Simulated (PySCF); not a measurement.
Identify the unknown among the candidates.

All candidates are C6H9PSi.

| technique | computed result |
| --- | --- |
| NMR, other nuclei | isotropic shieldings of nuclei other than C and H, by class: 412 (1 Si), 84 (1 P) ppm [GIAO PBE0/pcSseg-1] |
| 13C NMR | chemical shifts (computed TMS as zero) by class: 170.0 (1 C), 165.5 (1 C), 146.0 (1 C), 141.7 (1 C), 141.5 (1 C), 28.6 (1 C) ppm [GIAO PBE0/pcSseg-1] |
| 1H NMR | chemical shifts (computed TMS as zero) by class: 9.29 (1 H), 9.03 (1 H), 7.82 (1 H), 4.62 (3 H), 2.68 (3 H) ppm [GIAO PBE0/pcSseg-1] |
| Triplet | lowest triplet excitation (Tamm–Dancoff): 3.15 eV [TDA CAM-B3LYP/def2-SVPD] |
| UV, first state | lowest singlet excitation: 4.74 eV (261 nm, f = 0.008) [TDDFT CAM-B3LYP/def2-SVPD] |
| Polarisability | 121.2 au [CAM-B3LYP/def2-SVPD] |
| Rotational structure | rotational constants A, B, C: 2.044, 1.090, 0.720 GHz [GFN2-xTB] |
| UV, strongest line | among the 8 lowest singlet transitions: S7 at 6.45 eV (192 nm, f = 0.503) [TDDFT CAM-B3LYP/def2-SVPD] |
| Dipole | 1.74 D [CAM-B3LYP/def2-SVPD] |

Electronic properties: PySCF, gas phase, density fitting. Levels stand in brackets. Isolated species at its GFN2-xTB geometry, gas phase. GFN2-xTB frequencies show an imaginary mode (29i cm⁻¹), so this geometry is no minimum at that level. Each NMR value is the plain mean over a class of atoms that symmetry, rotation or inversion makes alike.

Problem. Which candidate is it?
A. `[SiH3]Pc1ccccc1`
B. `Cc1cpcc([SiH3])c1`
C. `Cc1cccc([SiH3])p1`
D. `Cc1cc([SiH3])ccp1`

Solution. B. It is `Cc1cpcc([SiH3])c1`. Numbering: `[CH3:1][c:2]1[cH:3][p:4][cH:5][c:6]([SiH3:7])[cH:8]1`. 6 carbons fall into 6 classes; from least to most shielded: aromatic CH carbon [C5] (170.0 ppm), aromatic CH carbon [C3] (165.5 ppm), substituted aromatic carbon [C2] (146.0 ppm), substituted aromatic carbon [C6] (141.7 ppm), aromatic CH carbon [C8] (141.5 ppm), benzylic-type carbon [C1] (28.6 ppm). Hydrogen classes from least to most shielded: 1 H on an aromatic CH carbon, C5 (9.29 ppm), 1 H on an aromatic CH carbon, C3 (9.03 ppm), 1 H on an aromatic CH carbon, C8 (7.82 ppm), 3 H on an SiH3 silicon, Si7 (4.62 ppm), 3 H on a benzylic-type carbon, C1 (2.68 ppm, a mean of values up to 0.7 ppm apart in this geometry). The other shieldings belong to: 412 ppm, SiH3 silicon [Si7]; 84 ppm, phosphorus bonded to 2 C [P4]. By its constants the optimised geometry is an asymmetric top.

The others, at the same levels:
- `Cc1cc([SiH3])ccp1` fails: its computed 13C shifts are 178.9 (1 C), 164.4 (1 C), 145.9 (1 C), 142.0 (1 C), 136.7 (1 C), 27.9 (1 C) ppm, 1H shifts are 9.09 (1 H), 8.31 (1 H), 8.18 (1 H), 4.63 (3 H), 2.93 (3 H) ppm and rotational constant A is 2.614 GHz (against 2.044 GHz).
- `Cc1cccc([SiH3])p1` fails: its computed 13C shifts are 181.7 (1 C), 171.4 (1 C), 143.1 (1 C), 139.3 (1 C), 133.2 (1 C), 27.7 (1 C) ppm, 1H shifts are 8.28 (1 H), 8.04 (1 H), 7.73 (1 H), 4.76 (3 H), 2.93 (3 H) ppm and rotational constant A is 2.854 GHz (against 2.044 GHz).
- `[SiH3]Pc1ccccc1` fails: it has 4 carbon classes against 6; its computed 13C shifts are 140.1 (1 C), 138.0 (2 C), 134.3 (2 C), 132.2 (1 C) ppm, 1H shifts are 7.73 (2 H), 7.54 (2 H), 7.45 (1 H), 4.04 (3 H), 3.39 (1 H) ppm and rotational constant A is 3.028 GHz (against 2.044 GHz).

Each candidate is one conformer, not necessarily the lowest. Dipoles, sizes and rotational constants follow the conformer. The torsions of the flexible species, by atom-mapped SMILES:
- `[SiH3:1][PH:2][c:3]1[cH:4][cH:5][cH:6][cH:7][cH:8]1`: Si1–P2–C3–C4 -103°

Time and hardware: 8 timed runs behind this (inputs of 17 atoms) needed 26 s to 2.6 min of wall time each (median 73 s), on one thread of various Arm Neoverse and Intel Xeon processors (where recorded). For example: PBE0/pcSseg-1 NMR shielding (4 runs), 26 to 94 s each; TDDFT B3LYP/def2-SVPD, 68 s; TDDFT PBE0/def2-SVPD, 79 s; TDDFT CAM-B3LYP/def2-SVPD, 2.6 min. The times give a sense of scale, and aren't a controlled comparison. Some hosts were shared with other jobs.
